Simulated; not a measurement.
Basis sets compared for nido-2,3-C2B4H8 (F for H, site d on B) (C₂H₇B₄F). Charge 0, multiplicity 1. Geometry B3LYP-D4/def2-SVP. The program on 4 threads of Arm Neoverse V1 on a shared host; times are rough, and most runs start from earlier orbitals.

Cartesian coordinates in Å:
```
B 1.214 -0.651 -0.325
B -0.885 1.084 0.212
B 0.219 0.615 -1.133
B -0.586 -0.635 -0.236
C 0.591 -0.755 1.061
C -0.489 0.138 1.337
F -1.470 -1.589 -0.610
H 0.729 -1.636 1.695
H 1.936 -1.426 -0.880
H -1.883 1.732 0.096
H 0.156 0.897 -2.292
H -1.156 -0.077 2.177
H 1.505 0.578 -0.728
H 0.118 1.725 -0.373
```

Another isomer (singlet) lies 0.10 eV lower at PBE0-D4/def2-TZVP; other spin states weren't run for this one.

Binding counts from free atoms (B doublet, C triplet, F doublet, H doublet) in the same basis, without a counterpoise term.

```csv
level,functions,energy (Eh),HOMO (eV),LUMO (eV),binding per atom (eV),wall time
PBE-D4/def2-SVP,133,-279.1621,-6.39,-1.48,4.48,1.4 s
PBE0-D4/def2-SVP,133,-279.2038,-7.49,-0.57,4.42,1.6 s
```

Estimate the rows for PBE-D4/def2-TZVP (with forces), PBE0-D4/def2-TZVP.


```json
{"level": "PBE-D4/def2-TZVP (with forces)", "functions": "259", "energy (Eh)": "-279.4678", "HOMO (eV)": "-6.45", "LUMO (eV)": "-1.58", "binding per atom (eV)": "4.41", "wall time": "3.4 s"}
{"level": "PBE0-D4/def2-TZVP", "functions": "259", "energy (Eh)": "-279.5056", "HOMO (eV)": "-7.50", "LUMO (eV)": "-0.64", "binding per atom (eV)": "4.35", "wall time": "3.9 s"}
```
